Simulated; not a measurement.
Reactions of `C[SiH](N)[SeH]`.

Computed with an electronic-structure code on PBE0-D4/def2-TZVP structures; ΔE is electronic, products minus reactants. CBS: MP2 limit from def2 TZ/QZ plus the TZ coupled-cluster correction, frozen cores. This one scheme is used for every species. def2 core potentials past Kr. For Ge, Se, Te outer-core shells are correlated without core-valence functions, which leaves a few kJ/mol of doubt a bond. Scalar relativity is left out up to krypton. One conformer a species, not always the lowest.

(1) Order these by ΔE at CCSD(T)/CBS, lowest first. (An estimate is asked.)
A. `C[SiH](N)[SeH]` + `N=C(O)[SiH3]` → `N=C(O)[SiH2][SeH]` + `C[SiH2]N`
B. `C[SiH](N)[SeH]` + `NC(=S)[SiH2]O` → `NC(=S)[SeH]` + `C[SiH](N)[SiH2]O`
C. `C[SiH](N)[SeH]` + PH₃ → `P[SeH]` + `C[SiH2]N`
D. `C[SiH](N)[SeH]` + `[OH][Ge]([OH])([SiH3])[Cl]` → `C[O][Ge]([OH])([SiH3])[Cl]` + `N[SiH2][SeH]`
E. `C[SiH](N)[SeH]` + `COC(F)[TeH]` → `C[SiH](N)[TeH]` + `COC(F)[SeH]`
F. `C[SiH](N)[SeH]` + `OCO[SiH2]F` → `F[SiH2]OC[SeH]` + `C[SiH](N)O`

Largest T1 diagnostic: 0.017, for `NC(=S)[SiH2]O`.

Answers

(1) F (-0.52 eV), E (+0.07 eV), A (+0.28 eV), C (+0.63 eV), D (+1.07 eV), B (+1.37 eV).

Wall-clock times of runs on species here: PBE0-D4/def2-TZVP vibrational analysis (11 runs), 8.5 s to 3.6 min each. They ran on 2 to 4 threads of various Arm Neoverse and Intel Xeon processors (where recorded). Some shared hosts; development build.
